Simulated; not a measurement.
Ionisation ladder of francium, from Fr+ to Fr9+. Each ion is in the ground configuration listed by NIST, and IE = E(next ion) - E(this ion). Calculated with a radial shooting solver on a logarithmic mesh with Libxc functionals: scalar-relativistic Kohn-Sham, SCAN, spin-polarised, spherical densities, finite nucleus; open shells are filled with parallel spins first (spin-orbit coupling, left out, can overturn this in heavy ions); meta-GGA in the generalised Kohn-Sham scheme; Fermi nuclear charge, rms radius 5.6951 fm.

\begin{tabular}{lrrrrrrrr}
species & configuration & IE, Delta-SCF (eV) & -e(HOMO) (eV) & HOMO & <r> HOMO (bohr) & IE, NIST (eV) & kind & error (eV) \\ \hline
Fr+ & [Rn] & 22.202 & 17.839 & 6p & 2.23 & 22 & semi-emp. & -0.198 \\
Fr2+ & [Hg] 6p5 & 31.175 & 26.657 & 6p down & 2.15 & 34 & semi-emp. & -2.325 \\
Fr3+ & [Hg] 6p4 & 40.689 & 35.922 & 6p down & 2.08 & 39 & theory & +1.589 \\
Fr4+ & [Hg] 6p3 & 54.429 & 49.185 & 6p up & 2.00 & 50 & theory & +4.429 \\
Fr5+ & [Hg] 6p2 & 64.954 & 59.750 & 6p up & 1.94 & 67 & theory & -2.046 \\
Fr6+ & [Hg] 6p1 & 75.768 & 70.325 & 6p up & 1.90 & 80 & theory & -4.232 \\
Fr7+ & [Hg] & 108.48 & 102.65 & 6s & 1.60 & 106 & theory & +2.5 \\
Fr8+ & [Xe] 4f14 5d10 6s1 & 123.14 & 117.11 & 6s up & 1.57 & 120 & theory & +3.1 \\
Fr9+ & [Xe] 4f14 5d10 & 182.62 & 172.29 & 5d & 0.994 & 179 & theory & +3.6 \\
\end{tabular}

Reference values: NIST Atomic Spectra Database (exp. = measured, semi-emp. = semi-empirical, theory = theoretical value adopted there). Errors are taken from the NIST values before rounding. The ionisation energy per charge of the ion left behind rises most, in proportion, at Fr9+ ([Xe] 4f14 5d10), from 13.682 to 18.262 eV. Open shells are spherical and high-spin; term and fine-structure splittings are not resolved. Spin-orbit splitting is averaged out at the scalar-relativistic level.

Time and hardware: 10 timed runs behind this took 0.32 to 0.52 s of wall time each (median 0.38 s), on one thread (processor not recorded).
